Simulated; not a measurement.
Reactions of CH₈OSiSn, SMILES `C[SiH](O)[SnH3]`.

Computed with an electronic-structure code on PBE0-D4/def2-TZVP structures; ΔE is electronic, products minus reactants. CCSD(T)/CBS is the MP2 limit (def2-TZVPP, def2-QZVPP) plus CCSD(T) − MP2 in def2-TZVPP, frozen cores. This one scheme is used for every species. Elements past krypton have def2 core potentials. For Sn outer-core shells are correlated without core-valence functions, which leaves a few kJ/mol of doubt a bond. One conformer a species, not always the lowest.

```
                                                               reaction  MP2/CBS(def2) (kcal/mol)  CCSD(T)/CBS(def2) (kcal/mol)
`C[SiH](O)[SnH3]` + `BB(N)[SiH3]` → `B[B]([SiH3])[SnH3]` + `C[SiH](N)O`                       8.9                           9.4
                  `C[SiH](O)[SnH3]` + `C=O` → `C[SiH](O)C=O` + `[SnH4]`                       7.8                           6.7
                           `C[SiH](O)[SnH3]` → `[CH3][SnH3]` + `O[SiH]`                      56.8                          53.2
                         `C[SiH](O)[SnH3]` + H₂ → `C[SiH2]O` + `[SnH4]`                       2.5                           0.9
                     `C[SiH](O)[SnH3]` + HCl → `C[SiH](Cl)[SnH3]` + H₂O                      -5.3                          -4.2
                                `C[SiH](O)[SnH3]` → `C[Si]O` + `[SnH4]`                      52.9                          48.9
                  `C[SiH](O)[SnH3]` + `C=O` → `O=C[SiH](O)[SnH3]` + CH₄                       4.6                           4.1
                                   `C[SiH](O)[SnH3]` → `CO[SiH2][SnH3]`                      26.1                          24.3
                            `C[SiH](O)[SnH3]` → `[OH][SnH3]` + `C[SiH]`                      83.6                          78.9
 `C[SiH](O)[SnH3]` + trifluoromethane → `F[C](F)(F)[SnH3]` + `C[SiH2]O`                      16.6                          15.7
```

Largest T1 diagnostic: 0.016, for `O[SiH]`.

Wall times of runs on species here (2 to 12 atoms): PBE0-D4/def2-TZVPP single point (22 runs), 0.05 to 4.5 s each; PBE0-D4/def2-TZVP relaxation (22 runs), 0.15 s to 1.8 min each; CCSD(T)/def2-TZVPP single point (22 runs), 0.1 s to 6.2 min each; PBE0-D4/def2-TZVP vibrational analysis (19 runs), 0.15 s to 4 min each. They ran on 2 to 4 threads of various AMD EPYC, Arm Neoverse and Intel Xeon processors (where recorded). Some hosts were shared with other jobs. The program was a development build.
